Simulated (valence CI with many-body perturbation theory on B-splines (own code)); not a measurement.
**Energy levels of Mt⁶⁰⁺**

Level of theory: configuration interaction combined with many-body perturbation theory (CI+MBPT): three valence electrons over a frozen Dirac-Fock core [Kr] 4d10, radial functions for each j: 8 s, 8 p, 9 d, 9 f, 6 g, 3 h, 2 i, with the one-electron correlation potential Σ1 (screened to all orders), the two-electron term Σ2, the three-electron term Σ3, Breit, model QED; selected single and double excitations, second order for the rest (own B-spline code, finite nucleus).

The last digits are not significant, and no measured levels were compared; by estimate large intervals hold to a few tenths of a per cent, small ones and those within an open d or f shell to about a per cent. Core correlation moves these levels by up to 11000 cm⁻¹, and in measured spectra 5 to 20 % of such shifts remained as error; rates that hang on mixing are uncertain with them. Only levels of the ground parity were solved; by the run's estimate the other parity begins above the list, which can be wrong where configurations are misplaced. The start configuration was taken from a lighter ion of the sequence.

Levels 1 to 41 of 41, with energies above the lowest level, (4f5/2^3) J=9/2. "Leading %" is the weight of the configuration and term that name the level; weights of strongly mixed levels are sums over their largest components and can fall short. In the jj column 3d3/2^4 stands for four electrons in 3d with j = 3/2. Lifetimes count E1, E2, E3, M1 and M2 decay at the calculated energies, and are blank where another channel may lead or the interval is too uncertain; long ones can be off by a factor of two.

| No. | Configuration | Term | J | E (cm⁻¹) | Leading % | Lifetime | Leading jj | Second component |
| --- | --- | --- | --- | --- | --- | --- | --- | --- |
| 1 | 4f3 | 4I° | 9/2 | 0 | 55 |  | 4f5/2^3 (99 %) | 36 % 4f3 2H° |
| 2 | 4f3 | 2D° | 3/2 | 78511 | 45 |  | 4f5/2^3 (99 %) | 30 % 4f3 4F° |
| 3 | 4f3 | 2F° | 5/2 | 130280 | 40 | 23.7 ms | 4f5/2^3 (98 %) | 38 % 4f3 4G° |
| 4 | 4f3 | 4I° | 11/2 | 292440 | 85 | 1.42 μs | 4f5/2^2 4f7/2 (99 %) | 14 % 4f3 2H° |
| 5 | 4f3 | 2G° | 9/2 | 331580 | 35 | 2.43 μs | 4f5/2^2 4f7/2 (99 %) | 32 % 4f3 4I° |
| 6 | 4f3 | 2K° | 13/2 | 361570 | 60 | 263 μs | 4f5/2^2 4f7/2 (98 %) | 26 % 4f3 4I° |
| 7 | 4f3 | 4F° | 5/2 | 363050 | 63 | 2.54 μs | 4f5/2^2 4f7/2 (99 %) | 23 % 4f3 2D° |
| 8 | 4f3 | 4S° | 3/2 | 366130 | 34 | 2.70 μs | 4f5/2^2 4f7/2 (99 %) | 33 % 4f3 4F° |
| 9 | 4f3 | 2G° | 7/2 | 366440 | 54 | 8.83 μs | 4f5/2^2 4f7/2 (100 %) | 23 % 4f3 4G° |
| 10 | 4f3 | 2L° | 15/2 | 396780 | 53 | 3.44 ms | 4f5/2^2 4f7/2 (98 %) | 38 % 4f3 2K° |
| 11 | 4f3 | 4G° | 7/2 | 404230 | 56 | 2.07 μs | 4f5/2^2 4f7/2 (98 %) | 21 % 4f3 2F° |
| 12 | 4f3 | 4D° | 5/2 | 424600 | 38 | 2.22 μs | 4f5/2^2 4f7/2 (99 %) | 30 % 4f3 2D° |
| 13 | 4f3 | 4D° | 1/2 | 425050 | 66 | 3.16 μs | 4f5/2^2 4f7/2 (100 %) | 34 % 4f3 2P° |
| 14 | 4f3 | 4D° | 3/2 | 425900 | 42 | 6.19 μs | 4f5/2^2 4f7/2 (98 %) | 37 % 4f3 2D° |
| 15 | 4f3 | 2I° | 11/2 | 427940 | 45 | 51.2 μs | 4f5/2^2 4f7/2 (99 %) | 43 % 4f3 2H° |
| 16 | 4f3 | 2H° | 9/2 | 460550 | 40 | 88.7 μs | 4f5/2^2 4f7/2 (95 %) | 32 % 4f3 2G° |
| 17 | 4f3 | 2F° | 7/2 | 582720 | 42 | 12.3 μs | 4f5/2^2 4f7/2 (91 %) | 35 % 4f3 4D° |
| 18 | 4f3 | 4I° | 13/2 | 614450 | 74 | 911 ns | 4f5/2 4f7/2^2 (98 %) | 24 % 4f3 2K° |
| 19 | 4f3 | 2H° | 9/2 | 656450 | 41 | 1.10 μs | 4f5/2 4f7/2^2 (99 %) | 35 % 4f3 4F° |
| 20 | 4f3 | 4I° | 15/2 | 666860 | 46 | 2.00 μs | 4f5/2 4f7/2^2 (95 %) | 38 % 4f3 2L° |
| 21 | 4f3 | 2H° | 11/2 | 668190 | 63 | 1.93 μs | 4f5/2 4f7/2^2 (98 %) | 20 % 4f3 4G° |
| 22 | 4f3 | 4F° | 7/2 | 670990 | 51 | 1.21 μs | 4f5/2 4f7/2^2 (99 %) | 40 % 4f3 2G° |
| 23 | 4f3 | 4S° | 3/2 | 682320 | 42 | 1.19 μs | 4f5/2 4f7/2^2 (99 %) | 29 % 4f3 2D° |
| 24 | 4f3 | 2D° | 5/2 | 706240 | 66 | 1.90 μs | 4f5/2 4f7/2^2 (99 %) | 23 % 4f3 4F° |
| 25 | 4f3 | 4G° | 9/2 | 706910 | 52 | 1.25 μs | 4f5/2 4f7/2^2 (98 %) | 28 % 4f3 2H° |
| 26 | 4f3 | 2P° | 1/2 | 726120 | 66 | 1.90 μs | 4f5/2 4f7/2^2 (100 %) | 34 % 4f3 4D° |
| 27 | 4f3 | 2I° | 11/2 | 727400 | 39 |  | 4f5/2 4f7/2^2 (99 %) | 31 % 4f3 4G° |
| 28 | 4f3 | 2I° | 13/2 | 731500 | 84 | 3.37 μs | 4f5/2 4f7/2^2 (100 %) | 16 % 4f3 2K° |
| 29 | 4f3 | 2L° | 17/2 | 740280 | 100 | 3.69 μs | 4f5/2 4f7/2^2 (100 %) |  |
| 30 | 4f3 | 2D° | 3/2 | 749040 | 45 | 1.06 μs | 4f5/2 4f7/2^2 (99 %) | 42 % 4f3 4D° |
| 31 | 4f3 | 2F° | 5/2 | 762320 | 47 | 892 ns | 4f5/2 4f7/2^2 (99 %) | 29 % 4f3 4D° |
| 32 | 4f3 | 4D° | 7/2 | 779210 | 43 | 1.63 μs | 4f5/2 4f7/2^2 (92 %) | 30 % 4f3 2F° |
| 33 | 4f3 | 2G° | 9/2 | 809150 | 70 |  | 4f5/2 4f7/2^2 (96 %) | 25 % 4f3 2H° |
| 34 | 4f3 | 2G° | 7/2 | 838290 | 46 | 2.66 μs | 4f5/2 4f7/2^2 (96 %) | 44 % 4f3 2F° |
| 35 | 4f3 | 2F° | 5/2 | 931230 | 66 | 1.70 μs | 4f5/2 4f7/2^2 (89 %) | 26 % 4f3 2D° |
| 36 | 4f3 | 2K° | 15/2 | 956220 | 46 | 912 ns | 4f7/2^3 (97 %) | 45 % 4f3 4I° |
| 37 | 4f3 | 2G° | 9/2 | 993460 | 50 | 885 ns | 4f7/2^3 (98 %) | 28 % 4f3 4F° |
| 38 | 4f3 | 2H° | 11/2 | 1020500 | 50 | 878 ns | 4f7/2^3 (98 %) | 35 % 4f3 4G° |
| 39 | 4f3 | 2D° | 3/2 | 1026200 | 43 | 857 ns | 4f7/2^3 (99 %) | 39 % 4f3 2P° |
| 40 | 4f3 | 2F° | 5/2 | 1112300 | 46 | 864 ns | 4f7/2^3 (89 %) | 39 % 4f3 2D° |
| 41 | 4f3 | 2F° | 7/2 | 1152800 | 61 | 675 ns | 4f7/2^3 (95 %) | 20 % 4f3 2G° |

The ionisation energy to 4f2 3H_4 of the next ion comes out as 3798.8 eV. All 41 levels together are meant to be complete up to 1198900 cm⁻¹.

The calculation behind this needed 3.3 min of wall time on one thread of Intel Xeon Platinum 8259CL (Skylake/Cascade Lake). The host was shared with other jobs.
